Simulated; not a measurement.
Results of a calculation; reference values are marked as such.
How relativity changes the ionisation of neutral einsteinium ([Rn] 5f11 7s2) to Es+ ([Rn] 5f11 7s1). Spin-unpolarised spherical Kohn-Sham, LDA (Slater exchange, Perdew-Wang correlation), point nucleus unless stated (finite: rms radius 5.8505 fm), a radial shooting solver on a logarithmic mesh with Libxc functionals. A level marked "c x" has the speed of light scaled by that factor and shares open shells by 2j + 1; other Dirac levels either fill j = l - 1/2 first or share by 2j + 1.

\begin{tabular}{lrrrrr}
level & E(Es) (hartree) & E(Es+) (hartree) & IE (eV) & HOMO & <r> HOMO (bohr) \\ \hline
non-rel. & -30538.7839 & -30538.5744 & 5.703 & 7s & 4.581 \\
scalar-rel. & -33814.6364 & -33814.3818 & 6.930 & 7s & 3.840 \\
scalar-rel., finite nucleus & -33778.2919 & -33778.0378 & 6.914 & 7s & 3.847 \\
Dirac, 2j+1 shares & -33990.4145 & -33990.1591 & 6.951 & 5f7/2 & 1.195 \\
Dirac, low j first & -33990.4986 & -33990.2435 & 6.943 & 5f7/2 & 1.199 \\
Dirac, 2j+1 shares, finite nucleus & -33953.1165 & -33952.8616 & 6.935 & 5f7/2 & 1.194 \\
Dirac, c x 1.5 & -31806.4824 & -31806.2589 & 6.084 & 7s1/2 & 4.308 \\
Dirac, c x 100 & -30539.0378 & -30538.8283 & 5.703 & 7s1/2 & 4.581 \\
\end{tabular}

NIST Atomic Spectra Database: 6.368 eV (measured). The relativistic part of the total energy of Es is -3414 hartree (Dirac, 2j+1 shares, finite nucleus), 11 % of the non-relativistic value. Spin polarisation and multiplet splitting of open shells are left out at every level.

Beside tabulated values, note that relativity, absent from the non-relativistic runs, is large for the heavy elements, and spin-unpolarised runs miss the spin-polarisation part of the exchange energy of open shells, and scalar-relativistic runs lack spin-orbit coupling.

Run times: 16 timed runs behind this needed 0.11 to 0.18 s of wall time each (median 0.17 s), on one thread (processor not recorded).
